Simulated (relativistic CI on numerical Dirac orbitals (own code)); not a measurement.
**Fm2+ (5f12) in a crystal field**

Calculated by Dirac-Coulomb-Breit CI, KLI orbitals optimised for each configuration, QED by a radiative potential, one configuration in a parametric crystal field, unscaled Slater integrals (own radial code). With so little scaling, terms lie 10 to 35 % too far apart, which can change the order of excited levels.

Field parameters in Wybourne normalisation; cubic f-shell fields have B⁴₄ = √(5/14) B⁴₀ and B⁶₄ = −√(7/2) B⁶₀. The field is a parameter set, without covalency.

S is read from ⟨S²⟩ = S(S + 1).

Powder χT (cm³ K mol⁻¹) by Van Vleck's formula, with temperature-independent terms:

| Field | 2 K | 5 K | 10 K | 20 K | 50 K | 100 K | 200 K | 300 K |
| --- | --- | --- | --- | --- | --- | --- | --- | --- |
| C2v, B20 = -930, B22 = 70, B40 = 550, B42 = 360, B44 = 180, B60 = -40, B62 = 200, B64 = 40, B66 = 890 cm⁻¹ | 2.28 | 4.34 | 5.37 | 5.99 | 6.43 | 6.63 | 6.82 | 6.93 |
| D3d, B20 = -1670, B40 = 640, B43 = 490, B60 = -370, B63 = 370, B66 = -50 cm⁻¹ | 6.11 | 6.16 | 6.23 | 6.39 | 6.65 | 6.77 | 6.89 | 6.96 |
| D3h, B20 = 250, B40 = -1130, B60 = -480, B66 = 110 cm⁻¹ | 0.363 | 0.906 | 1.81 | 3.45 | 5.61 | 6.48 | 6.92 | 7.02 |
| D3h, B20 = 560, B40 = -1090, B60 = -890, B66 = 900 cm⁻¹ | 0.297 | 0.742 | 1.48 | 2.89 | 5.05 | 6 | 6.62 | 6.85 |
| D4h, B20 = -1980, B40 = 670, B44 = 140, B60 = 510, B64 = -1420 cm⁻¹ | 1.26 | 2.99 | 4.55 | 5.42 | 5.88 | 6.17 | 6.54 | 6.74 |
| Oh, B40 = -2810, B60 = 190 cm⁻¹ | 0.8 | 1.99 | 3.64 | 5.13 | 6 | 6.28 | 6.55 | 6.73 |

(1) For D3h, B20 = 560, B40 = -1090, B60 = -890, B66 = 900 cm⁻¹: what effective moment follows at 300 K?

Answers

(1) μ_eff = √(8χT) = 7.40 μB. The LS value g√(J(J + 1)) of the free ion's 3H_6 level is 7.56 μB.
